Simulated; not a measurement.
Cm27+, 69 electrons, occupied as [Xe] 4f14 5d1. All-electron calculation, non-relativistic Kohn-Sham, LDA (Slater exchange, Perdew-Wang correlation), spin-unpolarised, spherical densities, point nucleus; relativity is left out, which matters for an element this heavy. Program: a radial shooting solver on a logarithmic mesh with Libxc functionals.

Normalised radial functions P(r) = r R(r), r in bohr:

r,4d,4f
0.001952,0.0002,0.0000
0.002236,0.0003,0.0000
0.002541,0.0004,0.0000
0.002911,0.0007,0.0000
0.003336,0.0010,0.0000
0.003791,0.0014,0.0000
0.004343,0.0021,0.0000
0.004936,0.0031,0.0000
0.005656,0.0045,0.0000
0.006428,0.0064,0.0001
0.007364,0.0094,0.0001
0.00837,0.0133,0.0002
0.009589,0.0193,0.0003
0.0109,0.0272,0.0006
0.01249,0.0389,0.0009
0.01419,0.0541,0.0015
0.01626,0.0763,0.0025
0.01863,0.1065,0.0040
0.02117,0.1443,0.0063
0.02426,0.1970,0.0102
0.02757,0.2607,0.0158
0.03158,0.3457,0.0249
0.0359,0.4433,0.0379
0.04113,0.5655,0.0583
0.04674,0.6954,0.0863
0.05355,0.8423,0.1290
0.06086,0.9780,0.1851
0.06973,1.1014,0.2664
0.07989,1.1790,0.3749
0.0908,1.1842,0.5055
0.104,1.0898,0.6765
0.1182,0.8870,0.8659
0.1355,0.5423,1.0903
0.154,0.1084,1.3108
0.1764,-0.4302,1.5348
0.2005,-0.9523,1.7128
0.2297,-1.4461,1.8404
0.261,-1.7839,1.8820
0.2991,-1.9544,1.8298
0.3399,-1.9221,1.6910
0.3894,-1.7083,1.4640
0.4461,-1.3713,1.1838
0.5071,-1.0128,0.9045
0.5809,-0.6582,0.6257
0.6603,-0.3922,0.4052
0.7564,-0.1983,0.2295
0.8597,-0.0907,0.1198
0.985,-0.0334,0.0522
1.119,-0.0109,0.0205
1.283,-0.0027,0.0063
1.458,-0.0006,0.0017
1.67,-0.0001,0.0003
1.898,0.0000,0.0001
2.175,0.0000,0.0000

4d: eigenvalue -1553.1 eV, 1 radial node at r = 0.158 bohr, <r> = 0.335 bohr, 90 % of the charge inside 0.492 bohr. 4f: eigenvalue -1196.6 eV, 0 radial nodes, <r> = 0.316 bohr, 90 % of the charge inside 0.483 bohr.

Timing: the calculation behind this took 0.1 s of wall time on one thread (processor not recorded).
